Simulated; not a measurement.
Z-matrix (Å, degrees):
```
C
O 1 1.2617
N 1 1.3125 2 125.20
H 3 1.0043 1 120.42 2 -179.99
H 3 1.0106 4 119.27 1 -179.95
B 1 1.5403 2 70.44 3 179.98
H 6 1.1896 1 118.04 2 97.16
H 6 1.1896 7 122.29 1 -165.04
```
Charge 0, spin multiplicity 1.

Calculation: frozen-core CCSD(T)/cc-pVTZ // M06-2X/def2-TZVP.

| Property | Value |
|---|---|
| HF energy | -194.25002 Ha |
| MP2 correlation energy | -0.70608 Ha |

Estimate the CCSD correlation energy, the (T) correction, the total energy and the T1 diagnostic.


The CCSD correlation energy comes out as -0.72564 Ha, the (T) correction is -0.03150 Ha and the CCSD(T) total energy comes out as -195.00716 Ha. The T1 diagnostic is 0.016.
